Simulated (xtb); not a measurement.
xtb input:

```bash
xtb mol.xyz --gfn 1 --sp --chrg -1 --uhf 0
```
mol.xyz:
```
4

C     -0.43645437     0.17143429     0.12164125
N      0.67544959    -0.26530887    -0.18824998
H     -1.41011651    -0.44169056     0.22509177
H     -0.69930434     1.27024694     0.36281065
```

### Question
Predict the final energy.

### Answer
-6.47573 Eh (GFN1-xTB).
